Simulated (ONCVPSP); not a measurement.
**An odd input for ONCVPSP 4.0.1 (Np (Z = 93))**

Command:

```bash
oncvpsp.x < Np.dat > Np.out
```

Input:

```
# ATOM AND REFERENCE CONFIGURATION
# atsym  z   nc   nv     iexc    psfile
  Np 93.00   13    5        4      upf
#
#   n    l    f
    1    0    2.00
    2    0    2.00
    2    1    6.00
    3    0    2.00
    3    1    6.00
    3    2   10.00
    4    0    2.00
    4    1    6.00
    4    2   10.00
    4    3   14.00
    5    0    2.00
    5    1    6.00
    5    2   10.00
    5    3    4.00
    6    0    2.00
    6    1    6.00
    6    2    1.00
    7    0    2.00
#
# PSEUDOPOTENTIAL AND OPTIMIZATION
# lmax
    3
#
#   l,   rc,      ep,       ncon, nbas, qcut
    0    2.45    0.00    4    8    5.90
    1    2.15    0.00    4    8    5.10
    2    3.40    0.00    5    9   25.00
    3    1.70    0.00    4    9   10.10
#
# LOCAL POTENTIAL
# lloc, lpopt,  rc(5),   dvloc0
    3    5    1.70    0.00
#
# VANDERBILT-KLEINMAN-BYLANDER PROJECTORs
# l, nproj, debl
    0    2    2.90
    1    2    3.50
    2    2    3.80
    3    0    0.90
#
# MODEL CORE CHARGE
# icmod, fcfact, rcfact
    3    4.75    1.25
#
# LOG DERIVATIVE ANALYSIS
# epsh1, epsh2, depsh
   -3.00    5.00    0.02
#
# OUTPUT GRID
# rlmax, drl
    6.00    0.01
#
# TEST CONFIGURATIONS
# ncnf
    4
# nvcnf
#   n    l    f
    5
    5    3    4.00
    6    0    2.00
    6    1    6.00
    6    2    1.00
    7    0    1.00
#
    5
    5    3    4.00
    6    0    2.00
    6    1    6.00
    6    2    1.00
    7    0    0.00
#
    5
    5    3    4.00
    6    0    2.00
    6    1    6.00
    6    2    0.00
    7    0    0.00
#
    6
    5    3    4.00
    6    0    2.00
    6    1    6.00
    6    2    1.00
    7    0    0.00
    7    1    1.00
#
```

This is an input that runs to its end, with one change: qcut of l = 2 set to 25.00. The unchanged file is no sound one. Note: ghosts flagged at negative energy: s at -144.8 eV; GHOST(+) flagged for p at 47.8 eV, d at 114.6 eV. A true bound ghost makes a file unfit for plane-wave use.

Q: How does the run end?

A: The program stops during the generation: "ERROR pspot: first pseudo wave function has node, program will stop".

```
         Ha          eV             Ha
         0.01000     0.27211       10.15
         0.00100     0.02721       13.22
         0.00010     0.00272       45.91
         0.00001     0.00027       57.57

   Wellstate for l =  2  n = 10
     eigenvalue =   3.7168
     asymptotic potential =   4.2168
     half-point radius =  5.4490

Calculating optimized projector #   1

 for l=   2

    Fraction of norm inside rc  0.624936
    Optimizing pswf for qcut=  25.00 a_B^-1,  ecut= 312.50 Ha
    Residual kinetic energy error= -1.05D+00 Ha
 ERROR pspot:  first pseudo wave function has node,          program will stop
 ERROR pspot: try changing psp parameters for this l
```

Timing: of two timed runs behind this (1 unconverged or failed), the shorter lasted 1.9 s of wall time and the longer 6.9 s, on one thread (processor not recorded).
